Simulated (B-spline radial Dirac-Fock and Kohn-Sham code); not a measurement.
## X-ray emission lines of No⁷⁰⁺

System: nobelium as No⁷⁰⁺, configuration [Ar] 3d10 4s2 4p2.

Input file task.json (cfg lists n, l and occupation; rrms is the nuclear radius in fm):

```json
{"items": [{
  "Z": 102,
  "q": 70,
  "cfg": [[1, 0, 2], [2, 0, 2], [2, 1, 6], [3, 0, 2], [3, 1, 6], [3, 2, 10], [4, 0, 2], [4, 1, 2]],
  "A": 259,
  "rrms": 5.8989,
  "do": ["binding"]
}]}
```

Command: `python xray_run.py task.json out`

Model: Dirac-Fock energy differences between relaxed states, corrected for Breit and QED terms. Program: a radial finite-basis atomic code. A line energy is the difference of two single-hole energies; the list is a selection of electric-dipole transitions between resolved j subshells. No correlation.

```csv
line,energy (keV),wavelength (Å)
Kβ1,143.877,0.086174
Kβ3,142.277,0.087143
Kα1,127.446,0.097284
Kα2,121.012,0.10246
Lγ5,27.051,0.45834
Lβ3,23.820,0.52050
Lβ1,23.480,0.52805
Lβ4,22.220,0.55798
Lη,20.841,0.59490
Lβ6,20.616,0.60138
Lα1,17.350,0.71461
Lα2,17.046,0.72736
Lℓ,14.407,0.86057
```

Values without a named source are computed, but for edge energies of neutral atoms, which are taken from tables.
